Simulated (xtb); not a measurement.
Someone meant to run GFN2-xTB (xtb) on C5H9O2 (SMILES CC(=O)C=C(C)[OH2+]), charge +1, singlet, at a GFN2-xTB geometry.

Input for xtb:
```
$ xtb mol.xyz --gfn 2 --chrg 1 --uhf 0 --alpb bezene --json

# file mol.xyz
16

C      2.64458062    -0.07007123    -0.50424723
C      1.27771519    -0.51430764    -0.10971693
O      0.97500393    -1.63455360     0.19351909
C      0.26308705     0.61217752    -0.12236214
C     -1.02131824     0.41375702     0.10047826
C     -1.78790725    -0.79679226     0.40481506
O     -1.94310342     1.60821276    -0.01702034
H      3.00870030     0.68375893     0.19237984
H      2.62323352     0.37501649    -1.49781951
H      3.32287322    -0.91875363    -0.50205637
H      0.66189802     1.59041510    -0.34740887
H     -2.57226957    -0.95889696    -0.33442828
H     -2.24194258    -0.74717110     1.39512987
H     -1.10457305    -1.64787516     0.38781835
H     -1.48532732     2.46578543     0.11264879
H     -2.72474057     1.49986742     0.56794391
```

What the program printed (banner, timings and long lists left out):

```
   ID    Z sym.   atoms
    1    6 C      1, 2, 4-6
    2    8 O      3, 7
    3    1 H      8-16

           -------------------------------------------------
          |                Calculation Setup                |
           -------------------------------------------------

########################################################################
[ERROR] Program stopped due to fatal error
-2- Could not setup defaults
-1- solv_model_loadInternalParam: solvent: 'bezene' is not parametrized
########################################################################
```

Problem. Diagnose this run.

Solution. The solvent name is misspelt. The program stops before any SCF cycle: `-1- solv_model_loadInternalParam: solvent: 'bezene' is not parametrized`. Mend: a solvent from the ALPB list, or none as in the mended run.
```diff
-$ xtb mol.xyz --gfn 2 --chrg 1 --uhf 0 --alpb bezene --json
+$ xtb mol.xyz --gfn 2 --chrg 1 --uhf 0 --json
```
The mended run converges to -22.91425 Eh.
